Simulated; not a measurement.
All-electron atom: Ra LIII in [Kr]. All-electron calculation, Dirac Kohn-Sham, PBE, spin-unpolarised, spherical densities, point nucleus. Program: a radial shooting solver on a logarithmic mesh with Libxc functionals.

Radial electron density D(r) = 4 pi r^2 rho(r):

r (bohr)  D(r) (e/bohr)
0.001663          35.65
0.002114          47.53
0.002688          62.01
0.003417          78.74
0.004309          96.02
0.005477          113.1
0.006963          126.5
0.008852          133.3
0.01125           131.9
0.01419           124.9
0.01804           118.4
0.02293           121.9
0.02916           139.2
0.03706           160.4
0.04674           165.5
0.05942           146.5
0.07554           125.5
0.09603           132.8
0.1221            150.8
0.1552            128.7
0.1957            76.67
0.2488            47.19
0.3163            40.44
0.4021            22.74
0.5111            5.628
0.6446           0.5674
0.8195          0.01615
1.042         0.0001046

D(r) has 3 maxima, at r = 0.00959, 0.0438, 0.125 bohr, and minima at 0.0192, 0.0805 bohr, inside which lie 2.06, 10.87 electrons.

Time and hardware: the run behind this took 0.1 s of wall time on one thread (processor not recorded).
